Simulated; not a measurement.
`C[SiH](O)C=O` → `C=C[SiH](O)O`  (isomerisation)

Calculated with an electronic-structure code (gas phase, PBE0-D4/def2-TZVP geometries, no zero-point term in ΔE). CCSD(T)/CBS is the MP2 limit (def2-TZVPP, def2-QZVPP) plus CCSD(T) − MP2 in def2-TZVPP, frozen cores. DFT in def2-TZVPP. B3LYP here is the variant with VWN-RPA as its local correlation; programs differ in this. One conformer a species, not always the lowest.

`C[SiH](O)C=O`:

```xyz
11

C    -0.718    0.019    1.439
Si   -0.247   -0.452   -0.295
O     0.921   -1.601   -0.333
C     0.556    1.022   -1.238
O     1.673    0.873   -1.680
H     0.144    0.397    1.994
H    -1.111   -0.850    1.971
H    -1.494    0.789    1.434
H    -1.457   -0.876   -1.053
H     1.691   -1.323   -0.844
H     0.043    2.000   -1.395
```

`C=C[SiH](O)O`:

Cartesian coordinates in Å:
```
C -1.108 -1.460 0.419
C -1.022 -0.132 0.381
Si 0.362 0.773 -0.449
O 1.374 -0.404 -0.992
O 1.096 1.830 0.575
H -1.925 -1.972 0.920
H -0.359 -2.087 -0.054
H -1.802 0.450 0.870
H -0.086 1.642 -1.563
H 2.110 -0.132 -1.540
H 1.360 1.490 1.432
```

```tsv
level	ΔE (kcal/mol)	difference from CCSD(T)/CBS
PBE-D4	-26.7	6.6
r2SCAN-D4	-30.1	3.2
PBE0-D4	-29.3	4.0
CAM-B3LYP-D4	-31.3	2.0
PBE	-26.5	6.8
B3LYP	-30.1	3.2
r2SCANh	-30.8	2.5
r2SCAN0	-31.8	1.5
BHLYP	-32.8	0.5
RPA@PBE/def2-TZVPP	-29.7	3.6
HF/def2-SVP	-28.6	4.7
HF/def2-TZVPP	-33.5	-0.2
MP2/def2-TZVPP	-33.5	-0.2
HF/def2-QZVPP	-33.7	-0.4
MP2/def2-QZVPP	-34.3	-1.0
MP2/CBS(def2)	-34.7	-1.4
CCSD(T)/CBS	-33.3	0
```

Largest T1 diagnostic among the species: 0.014.

From r2SCAN to r2SCAN0 (25 % exact exchange), in def2-TZVPP and without D4, ΔE moves by −1.8 kcal/mol. At CCSD(T), def2-SVP lies +8.1 kcal/mol from the extrapolated value and def2-TZVPP +1.2 kcal/mol.

CCSD(T)/CBS has its own doubt, a few kJ/mol and more with outer-core shells, so smaller differences from it don't rank the levels.

Wall times of runs on species here (11 atoms): PBE-D4/def2-TZVPP single point (2 runs), 2.1 to 2.2 s each; CAM-B3LYP-D4/def2-TZVPP single point (2 runs), 2.9 s each; r2SCAN-D4/def2-TZVPP single point (2 runs), 4 to 4.3 s each; CCSD(T)/def2-SVP single point (2 runs), 4 to 4.4 s each; PBE0-D4/def2-TZVP relaxation (2 runs), 25 to 29 s each; CCSD(T)/def2-TZVPP single point (2 runs), 2 to 2.3 min each. They ran on 4 threads of Arm Neoverse V2. The hosts were shared, so the times are rough. The program was a development build.
